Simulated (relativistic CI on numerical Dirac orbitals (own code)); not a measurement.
## Slater and spin-orbit integrals, Bk²⁺

These numbers are calculated, not measured: Dirac-Coulomb-Breit CI, orbitals from a KLI potential per configuration, a model potential for QED, valence Slater integrals scaled by 0.85, P86 correlation energy added to each configuration (own radial code, finite nucleus).

Slater integrals F^k, G^k are unscaled and averaged over j, outside the closed core [Rn]; ζ comes from projecting the Hamiltonian with its Breit term on Σ l·s of the shell.

- 5f9: F^2(5f,5f) = 80001, F^4(5f,5f) = 51769, F^6(5f,5f) = 37842, ζ(5f) = 3020.3 cm⁻¹; <r>(5f) = 1.229, <r^2>(5f) = 1.867 (bohr units).
- 5f8 7s: F^2(5f,5f) = 84109, F^4(5f,5f) = 54736, F^6(5f,5f) = 40117, ζ(5f) = 3231.2, G^3(5f,7s) = 4600.5 cm⁻¹; <r>(5f) = 1.178, <r^2>(5f) = 1.689, <r>(7s) = 3.31, <r^2>(7s) = 12.21 (bohr units).
- 5f7 7s2: F^2(5f,5f) = 87972, F^4(5f,5f) = 57543, F^6(5f,5f) = 42278, ζ(5f) = 3433.6 cm⁻¹; <r>(5f) = 1.133, <r^2>(5f) = 1.542 (bohr units).

Correlation outside the listed configurations is missing or only estimated: errors of thousands of cm⁻¹ between configurations and terms are usual at this charge. Rates and lifetimes follow the computed energies and can be off by large factors. The fine structure of a lone outer electron comes out too small, for d and f at times inverted, and misplaced configurations move strength between like terms.

Averages of the first 4 configurations, taken without configuration mixing, which lowers the lowest level and can move excited configurations by several eV; other configurations of the list can lie among them:

| Configuration | Parity | States | Average energy above the lowest level (eV) |
| --- | --- | --- | --- |
| 5f9 | odd | 2002 | 5.8 |
| 5f8 7s | even | 6006 | 8.5 |
| 5f7 7s2 | odd | 3432 | 16.3 |
| 5f8 8s | even | 6006 | 18.2 |

Cost: the run behind this needed 0.8 s (wall time) on one thread (processor not recorded).
